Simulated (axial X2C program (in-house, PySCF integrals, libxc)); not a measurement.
**Which molecule has these constants?**

All values come from calculations with an axial X2C code built on PySCF integrals, spin-free (one-electron X2C) or two-component (2c: spin–orbit coupling with atomic mean-field Coulomb and Gaunt terms, which also bring small scalar terms), in Dyall basis sets with cores contracted in-house; open shells are unrestricted.

A two-component PBE0 calculation in a Dyall 3-zeta basis gave Re = 1.695 Å, ωe = 1764.9 cm⁻¹, Ω = 2.

Which molecule is it?
A. ZrH⁺
B. RfH⁺
C. TiH⁺
D. HfH⁺

C. The others have HfH⁺ 1.777 Å and 1865.2 cm⁻¹ (Ω = 1); RfH⁺ 1.790 Å and 1900.4 cm⁻¹ (Ω = 0); ZrH⁺ 1.802 Å and 1763.8 cm⁻¹ (Ω = 1).

Each entry is the lowest single determinant of a limited PBE0 search at one distance. De goes to single-determinant-based atoms at the same level (for ions the charge split of lowest energy) and is withheld (n/a) where an atom does not fit its ground term or J level. Main or longest-lived isotopes. One determinant is a doubtful description, or other states lie close, for TiH⁺, HfH⁺, ZrH⁺; these need not be ground states, and all values refer to the states named. With several unpaired electrons the Ω given is that of one determinant, not necessarily of the lowest component. The functionals have no current term, which raises determinants with orbital currents.

Run times: 4 timed runs behind this (inputs of 2 atoms) took 4.5 to 15 s of wall time each, on one thread of various Arm Neoverse and Intel Xeon processors. The hosts were shared with other jobs.
